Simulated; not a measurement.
Species: Cm LII. Configuration: [Ar] 3d10 4s1.75 4p6 4d9.25 (fractional occupations, a model configuration).

Calculated with a radial shooting solver on a logarithmic mesh with Libxc functionals: scalar-relativistic Kohn-Sham, Wu-Cohen GGA, spin-polarised, spherical densities, point nucleus; open shells are filled with parallel spins first (spin-orbit coupling, left out, can overturn this in heavy ions).

Energy parts (hartree):
| part | energy |
|---|---|
| total | -29398.7991 |
| kinetic | 35666.7234 |
| electron-nucleus | -70807.8533 |
| Hartree | 6144.8289 |
| exchange-correlation | -402.4981 |

Orbitals (lengths in bohr, moments of r in powers of bohr; r(max) is where P^2 peaks):
orbital  occ.  eigenvalue (hartree)    r(max)      <r>
1s up       1             -4832.819  0.007487  0.01278
1s down     1             -4832.800  0.007487  0.01278
2s up       1             -993.9947   0.04512  0.05363
2s down     1             -993.9437   0.04511  0.05363
2p up       3             -828.8846   0.03909  0.05064
2p down     3             -828.8390   0.03909  0.05064
3s up       1             -322.1518    0.1277   0.1376
3s down     1             -322.1186    0.1277   0.1376
3p up       3             -276.5586    0.1315   0.1425
3p down     3             -276.5233    0.1315   0.1424
3d up       5             -240.4872    0.1076   0.1296
3d down     5             -240.4411    0.1076   0.1296
4s up       1             -142.6180    0.2746   0.2808
4s down  0.75             -142.4977    0.2746   0.2808
4p up       3             -126.3518    0.2916   0.2976
4p down     3             -126.2354    0.2916   0.2976
4d up       5             -112.1224    0.2878   0.2974
4d down  4.25             -112.0069    0.2878   0.2975
5s up       0             -79.45524    0.5009   0.4903
5s down     0             -79.40414    0.5012   0.4905
5p up       0             -72.32553    0.5342   0.5198
5p down     0             -72.27956    0.5345   0.5200

The highest occupied level is 4d down at -3047.9 eV. Summed over all electrons, <r^2> = 2.100 bohr^2, which gives a Langevin (diamagnetic) susceptibility term of -1.66 x 10^-6 cm^3/mol.

Cost: the run behind this needed 0.28 s on one thread of Arm Neoverse N1. The host was shared, so the time is rough.
